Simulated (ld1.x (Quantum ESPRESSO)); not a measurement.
## curium TM semilocal: all-electron and pseudo phase curves

```
Element                 : Cm
Generator               : ld1.x (Quantum ESPRESSO) 7.5
Type                    : norm-conserving Troullier–Martins (semilocal form)
Functional              : BLYP
Relativity              : scalar-relativistic
Frozen core             : [Rn]
Valence charge          : 10
Reference configuration : 5f7 6d1 7s0 7p0 (charge +2)
Partial waves           : 7s (bound, empty): rc 2.60 bohr; 7p (bound, empty): rc 3.35 bohr; 5f (bound): rc 1.40 bohr; 6d (bound): rc 3.75 bohr
Local potential         : the d channel
Core correction         : none
```

The phase is arctan(r·u′/u) with u = r·R(r), unwrapped; energies in Ry, scanned from -4 to 5 Ry. A pole is an energy at which the radial function vanishes at the test radius. The pseudo phase is shifted by a multiple of π to meet the all-electron one at the reference energy, and phase errors are pseudo minus all-electron; the curves can meet again beyond the range given. Levels narrower than the energy grid can be missing from the lists of poles.

Question: For each channel, where are the poles, and over which energies does the pseudopotential scatter like the atom?

Answer:

```
channel  radius (bohr)  reference energy (Ry)  poles, all-electron      poles, pseudo  unbroken range about the reference energy with phases within 0.05 rad  phase error 1 Ry above the reference energy (rad)
      s           4.07                  -1.18          -0.67, 3.03  -0.68, 1.14, 4.10                                                             below -0.1                                             -0.031
      p           4.07                  -0.78    -2.90, 0.30, 4.38         0.07, 1.80                                                            -2.8 to 0.0                                             -0.076
      d           4.07                  -1.07          -0.88, 1.87        -0.88, 1.82                                                              below 3.1                                             +0.006
      f           4.07                  -1.50    -1.50, 0.94, 4.24  -1.50, 0.95, 4.29                                                              below 2.2                                             +0.000
```

Phases in the s channel:

```tsv
E (Ry)	all-electron	pseudo
-4.00	1.420	1.420
-3.76	1.413	1.412
-3.52	1.404	1.403
-3.28	1.393	1.393
-3.04	1.380	1.379
-2.80	1.364	1.363
-2.56	1.342	1.341
-2.32	1.311	1.310
-2.08	1.263	1.261
-1.84	1.175	1.173
-1.60	0.957	0.952
-1.36	-0.005	-0.011
-1.12	-1.198	-1.199
-0.88	-1.471	-1.474
-0.64	-1.580	-1.587
-0.40	-1.648	-1.664
-0.16	-1.706	-1.740
0.08	-1.769	-1.857
0.32	-1.857	-2.202
0.56	-2.012	-3.941
0.80	-2.403	-4.526
1.04	-3.461	-4.674
1.28	-4.180	-4.760
1.52	-4.419	-4.840
1.76	-4.527	-4.957
2.00	-4.589	-5.239
2.24	-4.630	-6.451
2.48	-4.661	-7.397
2.72	-4.686	-7.615
2.96	-4.707	-7.705
3.20	-4.726	-7.756
3.44	-4.745	-7.791
3.68	-4.763	-7.817
3.92	-4.784	-7.839
4.16	-4.808	-7.859
4.40	-4.838	-7.878
4.64	-4.879	-7.897
4.88	-4.944	-7.920
```

Run time: the calculation behind this took 3.9 s of wall time on one thread (processor not recorded).
